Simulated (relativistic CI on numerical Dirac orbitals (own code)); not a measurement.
Method of calculation: Dirac-Coulomb-Breit CI, KLI orbitals optimised for each configuration, model QED (radiative potential, 1s self-energy scaled to tabulated hydrogen-like ionisation energies up to Z = 110 and extrapolated), unscaled Slater integrals (own radial code, finite nucleus).

The strongest absorption lines from the ground level of an ion, among the configurations computed and to levels below about 157 eV (vacuum wavelength in nm, gf): 7.9034 (5.6), 12.537 (1.7), 12.766 (20), 12.914 (2.8), 12.977 (1.4), 13.417 (8.4), 13.455 (2.5), 14.251 (3.7).

(1) Which ion is it?
A. Og16+
B. Og18+
C. Fl12+
D. Lv14+

Answers

(1) A. Og16+ has 102 electrons and the ground level 6p⁶6d² ³F2; the strongest line goes to 6p⁶6d6f ³G°3. The pattern of lines fixes the number of electrons, and along that sequence the line energies rise steadily with the charge (about as its square where n changes within one kind of shell, about linearly where n is kept but much faster in heavy ions where fine structure, which grows about as Z⁴, sets the gap, and irregularly where shells cross), which fixes Z. Configurations outside the model, such as inner-shell arrays, can give stronger lines. At this charge energies of transitions that change n are usually good to better than 1 %, and those within a shell (Δn = 0) to a few per cent. Terms inside the open d or f shell come out 10 to 20 % too wide with unscaled integrals.

LS names give the leading component of a level, which can be under half, so a name can repeat, a term be missing and a line seem to break the LS rules.

The calculation behind this needed 3.5 s on one thread of Arm Neoverse N1. The host was shared with other jobs.
